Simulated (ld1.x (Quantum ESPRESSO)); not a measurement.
**Yb: ultrasoft pseudisation with PBE, scalar-relativistic reference atom.**

Input for ld1.x (Quantum ESPRESSO) 7.5:

```
&input
   title='Yb', zed=70., rel=1, dft='PBE', iswitch=3,
   config='[Xe] 4f14 5d0 6s2 6p0',
   nld=4, rlderiv=2.60, eminld=-15.0, emaxld=5.0, deld=0.04
 /
 &inputp
   pseudotype=3, tm=.true., lloc=-2, rcloc=2.05,
   nlcc=.true., new_core_ps=.true., rcore=0.55,
   which_augfun='PSQ', rmatch_augfun=0.65,
   file_pseudopw='Yb.UPF', file_wfcaegen='ae.wfc', file_wfcncgen='nc.wfc', file_beta='beta', file_chi='chi', file_wfcusgen='us.wfc'
 /
8
5S  1  0   2.00   0.00  1.55  1.70  0.0
6S  2  0   2.00   0.00  1.55  1.70  0.0
5P  2  1   6.00   0.00  2.00  2.40  0.0
6P  3  1   0.00   0.00  2.00  2.40  0.0
4D  3  2  10.00   0.00  0.75  0.85  0.0
5D  4  2   0.00   0.00  0.75  0.85  0.0
4F  4  3  14.00   0.00  0.65  0.75  0.0
4F  4  3   0.00   1.10  0.65  0.75  0.0
 &test
   configts(1)='4d10 4f14 5s2 5p6 5d0 6s2 6p0'
 /
```

Command:

```bash
ld1.x < Yb.in > Yb.out
```

The program printed (shortened: banner, matrices, multipoles, cross overlaps and the repeated all-electron block are left out):

```
[... start of the log left out ...]
     s(4D/4D) =  1.000000  <r> =   0.5600  <r2> =    0.3644  r(max) =   0.4912
     s(4F/4F) =  1.000001  <r> =   0.7913  <r2> =    0.8865  r(max) =   0.4851
     s(5D/5D) =  1.000000  <r> =   3.9147  <r2> =   20.6167  r(max) =   2.1202
     s(6S/6S) =  1.000000  <r> =   3.9257  <r2> =   17.6385  r(max) =   3.2838
     s(6P/6P) =  1.000000  <r> =   5.8547  <r2> =   39.8916  r(max) =   4.6600

     ------------------------ End of All-electron run ------------------------

     --------------------- Generating US pseudopotential ---------------------

      Generating local potential from pseudized AE potential:
      Matching radius rcloc =   2.0500
      Enforcing V''(0)=0 (lloc=-2)

      Local pseudo, rcloc= 2.068 Estimated cut-off energy=     7.58 Ry

      Computing core charge for nlcc:

       r > 0.56 : true rho core
      Core charge pseudized with two Bessel functions
      Integrated core pseudo-charge :  12.63
      Wfc-us  5S rcutus= 1.693  Estimated cut-off energy=    18.46 Ry
      Wfc-us  6S rcutus= 1.693  Estimated cut-off energy=    34.88 Ry
      Wfc-us  5P rcutus= 2.402  Estimated cut-off energy=    14.83 Ry
      Wfc-us  6P rcutus= 2.402  Estimated cut-off energy=    27.59 Ry
      Wfc-us  4D rcutus= 0.841  Estimated cut-off energy=   170.75 Ry
      Wfc-us  5D rcutus= 0.841  Estimated cut-off energy=   292.78 Ry
      Wfc-us  4F rcutus= 0.742  Estimated cut-off energy=   282.91 Ry
      Wfc-us  4F rcutus= 0.742  Estimated cut-off energy=   288.65 Ry

 %%%%%%%%%%%%%%%%%%%%%%%%%%%%%%%%%%%%%%%%%%%%%%%%%%%%%%%%%%%%%%%%%%%%%%%%%%%%%%
     Error in routine find_q (1):
     too many iterations
 %%%%%%%%%%%%%%%%%%%%%%%%%%%%%%%%%%%%%%%%%%%%%%%%%%%%%%%%%%%%%%%%%%%%%%%%%%%%%%

     stopping ...
```

The run stopped because no Bessel wave vectors were found that match the logarithmic derivative at the chosen radius.

The run took about 0.83 s on one core of a shared server CPU.
